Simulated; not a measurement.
Input (PBE0/STO-3G):

Input:
```yaml
crystal:
  periodic: [false, false, false]
  atoms:
    - {symbol: C, position_ang: [-1.84173602, 0.19127436, 0.26055161]}
    - {symbol: C, position_ang: [-0.57057875, -0.05573798, -0.20511754]}
    - {symbol: O, position_ang: [-0.15854349, -0.51511608, -1.28792514]}
    - {symbol: O, position_ang: [0.44048812, 0.29759670, 0.77448175]}
    - {symbol: C, position_ang: [1.75683890, 0.05941509, 0.35600919]}
    - {symbol: H, position_ang: [-2.68720820, -0.02857798, -0.37572306]}
    - {symbol: H, position_ang: [-2.00547624, 0.60004509, 1.24728526]}
    - {symbol: H, position_ang: [2.01880587, 0.62139861, -0.54858275]}
    - {symbol: H, position_ang: [2.40702618, 0.37679533, 1.17848113]}
    - {symbol: H, position_ang: [1.94415070, -0.99921474, 0.13742706]}
basis:
  gaussian:
    orbitals: STO-3G
hamiltonian:
  xc: {name: PBE0}
total_charge: -1
```

Output:

```
Functional definition: PBE0
integrals: 0.01 GiB planned
428 factors; integrals over basis functions are off by at most 3.9e-5 eV
mean field: 0.11 GiB planned
mean field evaluation 1: about -7175.5633 eV, gradient 3.4e1 eV
mean field evaluation 2: about -7170.9436 eV, gradient 5.9e1 eV
mean field evaluation 4: about -7179.1605 eV, gradient 3.7e0 eV
mean field evaluation 8: about -7179.1837 eV, gradient 2.6e-2 eV
mean field -7179.18372079 eV, -263.8301355135 hartree, gradient 5.1e-5 eV, S^2 0.000000; 0 other end points of the search recorded, 0 dependent functions left out
reference -7179.18373624 eV, -263.8301360812 hartree; 20, 20 occupied and 10, 10 virtual orbitals, 428 factors
Total energy: -7179.18373624 eV, -263.8301360812 hartree
```
